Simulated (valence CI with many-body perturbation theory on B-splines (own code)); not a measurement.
## Missing levels of Pa LIII

Calculated by valence CI with perturbative core correlation (CI+MBPT): three valence electrons over a frozen Dirac-Fock core [Kr], a basis of 9 s, 9 p, 10 d, 8 f, 5 g, 3 h, 1 i functions for each j, with the one-electron correlation potential Σ1, the two-electron term Σ2, the three-electron term Σ3, Breit, model QED; selected CI, second order for the rest (own B-spline code, finite nucleus).

No measured spectrum was set against this ion. As an estimate, large intervals hold to a few tenths of a per cent, small ones and those within an open d or f shell to about a per cent. The list stops below the first excitations out of the core. Only levels of the ground parity were solved; by the run's estimate the other parity begins above the list, which can be wrong where configurations are misplaced.

| Level | E (cm⁻¹) |
| --- | --- |
| (4d3/2^3) J=3/2 | 0 |
| (4d3/2^2 4d5/2) J=5/2 [a] | 411770 |
| (4d3/2^2 4d5/2) J=3/2 | 435010 |
| (4d3/2^2 4d5/2) J=9/2 | 456360 |
| (4d3/2^2 4d5/2) J=7/2 | 457270 |
| (4d3/2^2 4d5/2) J=1/2 | 458640 |
| (4d3/2^2 4d5/2) J=5/2 [b] | ? |
| (4d3/2 4d5/2^2) J=7/2 [a] | 860620 |
| (4d3/2 4d5/2^2) J=9/2 | 883200 |
| (4d3/2 4d5/2^2) J=3/2 [a] | ? |
| (4d3/2 4d5/2^2) J=1/2 | 913630 |
| (4d3/2 4d5/2^2) J=5/2 [a] | ? |
| (4d3/2 4d5/2^2) J=11/2 | ? |
| (4d3/2 4d5/2^2) J=5/2 [b] | 957920 |
| (4d3/2 4d5/2^2) J=7/2 [b] | 957980 |
| (4d3/2 4d5/2^2) J=3/2 [b] | ? |
| (4d5/2^3) J=9/2 | 1331700 |
| (4d5/2^3) J=3/2 | 1385500 |
| (4d5/2^3) J=5/2 | ? |

Levels are named by their leading jj configuration (3d3/2^4 stands for four electrons in 3d with j = 3/2), which in mixed levels can hold well under half, so a name can repeat and another be missing. Letters in brackets count levels of one name in rising energy.

(1) The levels stand in rising order. What does the calculation give for the missing energies?

## Answers

(1) (4d3/2^2 4d5/2) J=5/2 [b] 558090; (4d3/2 4d5/2^2) J=3/2 [a] 900560; (4d3/2 4d5/2^2) J=5/2 [a] 915470; (4d3/2 4d5/2^2) J=11/2 923270; (4d3/2 4d5/2^2) J=3/2 [b] 1043400; (4d5/2^3) J=5/2 1428100.

Time and hardware: the run behind this needed 51 s of wall time on one thread of Arm Neoverse V2. The host was shared with other jobs.
